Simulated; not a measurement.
The structure below was handed to an optimiser as a first guess. [ZrH3]+, start shape: trigonal planar.

```xyz
4

Zr     0.0000     0.0000     0.0000
H      2.0283     0.0000     0.0000
H     -1.0142     1.7566     0.0000
H     -1.0142    -1.7566     0.0000
```
Charge +1, spin multiplicity 1.

**Question.** What does the optimisation end at, by CCSD(T)/def2-TZVP with def2 ECPs, restricted, no frozen orbitals?

**Answer.** After 4 energy evaluations the energy has fallen by 17.6 kcal/mol and the intended bonds are there, in a shape that is trigonal planar. The end point (D3h): first-order saddle, 509i cm⁻¹. The lowest imaginary mode moves mainly H4, H3, H2. The symmetry of the start probably held the run here.
Followed downhill from there, the structure relaxes by a further 7.29 kcal/mol and now the bonds are those of the previous point, in a shape that is pyramidal, angles summing to 306° (now against before: sorted bond angles differing by up to 18°). The end point (C3v): minimum.

Final distances Zr1–H2 1.794 Å, Zr1–H3 1.794 Å, Zr1–H4 1.794 Å; angles at Zr1 102, 102, 102°.

Frozen orbitals beyond the core potentials: 0. Bonds are judged by distance (1.2 times the sum of covalent radii, 1.32 for bridging hydrogen, 1.5 where pieces are held stiffly; atoms across a flat four-ring of two O, N, S or halogen bridges, and doubly bridged s-block atoms, are not joined).
